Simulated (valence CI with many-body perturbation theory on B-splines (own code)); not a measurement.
# Cm⁸⁹⁺: calculated level list

Calculated by valence CI with perturbative core correlation (CI+MBPT): five valence electrons over a frozen Dirac-Fock core [He], a basis of 9 s, 9 p, 8 d, 6 f, 3 g, 1 h functions for each j, with the one-electron correlation potential Σ1 (screened to all orders), the two-electron term Σ2, the three-electron term Σ3, Breit, model QED; selected single and double excitations, second order for the rest (own B-spline code, finite nucleus).

The last digits are not significant, and no measured levels were compared; by estimate large intervals hold to a few tenths of a per cent, small ones and those within an open d or f shell to about a per cent. Among the levels kept, up to 1400 cm⁻¹ of a level comes from second order outside the variational space, and about a tenth of that is noise between levels of different J, which matters for small intervals.

Levels 46 to 81 of 81, with energies above the lowest level, (2s^2 2p1/2^2 2p3/2) J=3/2. "Leading %" is the weight of the configuration and term that name the level; weights of strongly mixed levels are sums over their largest components and can fall short. In the jj column 3d3/2^4 stands for four electrons in 3d with j = 3/2.

| No. | Configuration | Term | J | E (× 10³ cm⁻¹) | Leading % | g | Second component | Leading jj |
| --- | --- | --- | --- | --- | --- | --- | --- | --- |
| 46 | 2s²2p²3d | ⁴F | 3/2 | 171550 | 43 | 0.911 | 25 % 2s²2p²3d ²P | 2s^2 2p1/2 2p3/2 3d3/2 (100 %) |
| 47 | 2s²2p²3d | ⁴D | 1/2 | 171640 | 77 | 0.286 | 16 % 2s²2p²3d ²P | 2s^2 2p1/2 2p3/2 3d3/2 (100 %) |
| 48 | 2s²2p²3d | ²G | 7/2 | 171670 | 58 | 0.965 | 25 % 2s²2p²3d ²F | 2s^2 2p1/2 2p3/2 3d3/2 (100 %) |
| 49 | 2s²2p²3d | ²D | 5/2 | 171820 | 38 | 1.092 | 30 % 2s²2p²3d ²F | 2s^2 2p1/2 2p3/2 3d3/2 (100 %) |
| 50 | 2s²2p²3d | ²D | 3/2 | 171870 | 48 | 1.070 | 19 % 2s²2p²3d ²P | 2s^2 2p1/2 2p3/2 3d3/2 (100 %) |
| 51 | 2s²2p²4p | ²P° | 1/2 | 171940 | 48 | 0.644 | 37 % 2s²2p²4p ⁴D° | 2s^2 2p1/2^2 4p1/2 (99 %) |
| 52 | 2s²2p²3d | ²P | 1/2 | 171990 | 40 | 1.478 | 29 % 2s²2p²3d ⁴P | 2s^2 2p1/2 2p3/2 3d3/2 (99 %) |
| 53 | 2s²2p²3d | ⁴D | 7/2 | 174080 | 36 | 1.308 | 27 % 2s²2p²3d ⁴F | 2s^2 2p1/2 2p3/2 3d5/2 (74 %) |
| 54 | 2s²2p²3d | ²G | 9/2 | 174270 | 66 | 1.142 | 34 % 2s²2p²3d ⁴F | 2s^2 2p1/2 2p3/2 3d5/2 (100 %) |
| 55 | 2s²2p²3d | ²P | 3/2 | 174290 | 36 | 1.354 | 18 % 2s²2p²3d ⁴P | 2s^2 2p1/2 2p3/2 3d5/2 (77 %) |
| 56 | 2s2p³3p | ⁴D | 7/2 | 174340 | 35 | 1.347 | 17 % 2s2p³3p ⁶P | 2s 2p1/2^2 2p3/2 3p3/2 (72 %) |
| 57 | 2s²2p²3d | ²F | 5/2 | 174340 | 44 | 1.097 | 17 % 2s²2p²3d ⁴D | 2s^2 2p1/2 2p3/2 3d5/2 (100 %) |
| 58 | 2s2p³3p | ⁴P | 3/2 | 174440 | 21 | 1.390 | 20 % 2s2p³3p ²P | 2s 2p1/2^2 2p3/2 3p3/2 (75 %) |
| 59 | 2s²2p²3d | ²D | 5/2 | 174440 | 42 | 1.284 | 27 % 2s²2p²3d ⁴P | 2s^2 2p1/2 2p3/2 3d5/2 (81 %) |
| 60 | 2s²2p²3d | ²F | 7/2 | 174560 | 70 | 1.120 | 12 % 2s²2p²3d ⁴F | 2s^2 2p1/2 2p3/2 3d5/2 (97 %) |
| 61 | 2s2p³3p | ⁴P | 5/2 | 174660 | 29 | 1.345 | 18 % 2s2p³3p ²D | 2s 2p1/2^2 2p3/2 3p3/2 (82 %) |
| 62 | 2s²2p²3d | ²D | 3/2 | 174680 | 56 | 0.951 | 27 % 2s²2p²3d ²P | 2s^2 2p1/2 2p3/2 3d5/2 (97 %) |
| 63 | 2s2p³3p | ²P | 1/2 | 174680 | 26 | 1.262 | 17 % 2s2p³3p ⁴P | 2s 2p1/2^2 2p3/2 3p3/2 (84 %) |
| 64 | 2s²2p²3d | ²P | 1/2 | 174710 | 44 | 1.327 | 33 % 2s²2p²3d ²S | 2s^2 2p1/2 2p3/2 3d5/2 (83 %) |
| 65 | 2s2p³3p | ²D | 5/2 | 175420 | 34 | 1.244 | 21 % 2s2p³3p ⁴P | 2s 2p1/2^2 2p3/2 3p3/2 (99 %) |
| 66 | 2s2p³3d | ⁴D° | 5/2 | 175420 | 30 | 1.197 | 15 % 2s2p³3d ⁶D° | 2s 2p1/2^2 2p3/2 3d3/2 (100 %) |
| 67 | 2s2p³3d | ⁴D° | 3/2 | 175500 | 30 | 1.290 | 20 % 2s2p³3d ⁶D° | 2s 2p1/2^2 2p3/2 3d3/2 (100 %) |
| 68 | 2s2p³3d | ²F° | 7/2 | 175500 | 28 | 1.166 | 21 % 2s2p³3d ⁴F° | 2s 2p1/2^2 2p3/2 3d3/2 (100 %) |
| 69 | 2s2p³3d | ⁴P° | 1/2 | 175580 | 47 | 2.095 | 23 % 2s2p³3d ⁶D° | 2s 2p1/2^2 2p3/2 3d3/2 (100 %) |
| 70 | 2s2p³3p | ²P | 3/2 | 175630 | 39 | 1.212 | 22 % 2s2p³3p ²D | 2s 2p1/2^2 2p3/2 3p3/2 (99 %) |
| 71 | 2s2p³3p | ⁴P | 1/2 | 175700 | 36 | 1.706 | 27 % 2s2p³3p ²P | 2s 2p1/2^2 2p3/2 3p3/2 (98 %) |
| 72 | 2s2p³3d | ²D° | 3/2 | 176480 | 40 | 0.887 | 21 % 2s2p³3d ⁴F° | 2s 2p1/2^2 2p3/2 3d3/2 (98 %) |
| 73 | 2s2p³3d | ²F° | 5/2 | 176490 | 38 | 0.905 | 20 % 2s2p³3d ⁴G° | 2s 2p1/2^2 2p3/2 3d3/2 (99 %) |
| 74 | 2s2p³3d | ⁴D° | 1/2 | 176630 | 44 | 0.594 | 32 % 2s2p³3d ²P° | 2s 2p1/2^2 2p3/2 3d3/2 (100 %) |
| 75 | 2s²2p²4p | ²P° | 3/2 | 176800 | 36 | 1.314 | 19 % 2s²2p²4p ⁴D° | 2s^2 2p1/2^2 4p3/2 (99 %) |
| 76 | 2s²2p²4d | ²D | 3/2 | 177180 | 44 | 0.784 | 31 % 2s²2p²4d ⁴F | 2s^2 2p1/2^2 4d3/2 (100 %) |
| 77 | 2s2p³3d | ⁴F° | 9/2 | 177980 | 52 | 1.294 | 24 % 2s2p³3d ⁶D° | 2s 2p1/2^2 2p3/2 3d5/2 (100 %) |
| 78 | 2s2p³3d | ⁴D° | 5/2 | 178250 | 29 | 1.294 | 20 % 2s2p³3d ²D° | 2s 2p1/2^2 2p3/2 3d5/2 (100 %) |
| 79 | 2s2p³3d | ⁴D° | 7/2 | 178290 | 41 | 1.273 | 18 % 2s2p³3d ²F° | 2s 2p1/2^2 2p3/2 3d5/2 (99 %) |
| 80 | 2s²2p²4d | ²D | 5/2 | 178360 | 38 | 1.187 | 18 % 2s²2p²4d ⁴D | 2s^2 2p1/2^2 4d5/2 (100 %) |
| 81 | 2s2p³3d | ²D° | 3/2 | 178400 | 32 | 1.168 | 20 % 2s2p³3d ⁴D° | 2s 2p1/2^2 2p3/2 3d5/2 (99 %) |

The run behind this needed 2.7 min (wall time) on one thread of AMD EPYC 7R43 (Zen 3). The host was shared with other jobs, which can slow a run.
